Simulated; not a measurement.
Values are calculated unless marked as measured or tabulated.
Br I, configuration [Ar] 3d10 4s2 4p5. Code: a radial shooting solver on a logarithmic mesh with Libxc functionals. Model: Dirac Kohn-Sham, RPBE, spin-unpolarised, spherical densities, point nucleus; open shells are shared between the two j in proportion to 2j + 1.

Normalised radial functions P(r) = r R(r) (large component), r in bohr:

```
   r/bohr * 3d5/2, o 4s1/2, + 4p1/2 (the largest magnitude, 1.29, reaches the edge; | marks zero, & curves that meet)
 0.002154                             &o
 0.003239                             &o
 0.004833                             & o
 0.007267                             & o
  0.01093                             &  o
  0.01643                             *+ o
  0.02471                             *+ o
  0.03687                             * &
  0.05544                             o* +
  0.08338                          o  |  *+
   0.1254                       o     |   +   *
   0.1886                          o  |+             *
   0.2835                        +    |    o                 *
    0.423                      +      |        o                 *
   0.6361                           + | o                    *
   0.9566                 o           |       +     *
    1.439           o                 |    *         +
    2.163                o            |*            +
    3.227                        o    *       +
    4.853                            o* +
    7.298                             &
```

3d5/2: eigenvalue -66.196 eV, 0 radial nodes, <r> = 0.592 bohr, 90 % of the charge inside 0.975 bohr. 4s1/2: eigenvalue -20.075 eV, 3 radial nodes at r = 0.0548, 0.224, 0.671 bohr, <r> = 1.68 bohr, 90 % of the charge inside 2.50 bohr. 4p1/2: eigenvalue -8.161 eV, 2 radial nodes at r = 0.198, 0.695 bohr, <r> = 2.07 bohr, 90 % of the charge inside 3.21 bohr.

Timing: the run behind this took 0.19 s (wall time) on one thread (processor not recorded).
